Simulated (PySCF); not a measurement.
B₃H₅N₃, SMILES B1[N]BNBN1 (connectivity only; charge and spin as stated), charge -1, multiplicity 1. Heavy atoms are numbered as in [BH:1]1[N:2][BH:3][NH:4][BH:5][NH:6]1. Hydrogens are named by the atom that carries them.

Coordinates come from a PBE0-D3(BJ)/def2-SVPD optimisation. The multiplicity is an assumed one; no other spin state was optimised. The isomer is the one that the SMILES or the coordinates give; other isomers of the formula were not compared.

These are PBE/def2-SVPD (PySCF) values and carry that method's errors.

ESP charges are fitted to the potential on shells at 1.4 to 2.0 van der Waals radii. Atomic charges (e), one atom of each kind:

```
atom     ESP fit    IAO  meta-Löwdin
-------  -------  -----  -----------
B1 (BH)     0.74   0.07        -0.01
N2         -1.10  -0.56        -0.45
N4 (NH)    -0.78  -0.45        -0.33
B5 (BH)     0.49   0.07         0.00
H on B1    -0.31  -0.08        -0.09
H on N4     0.27   0.24         0.19
H on B5    -0.23  -0.05        -0.06
```
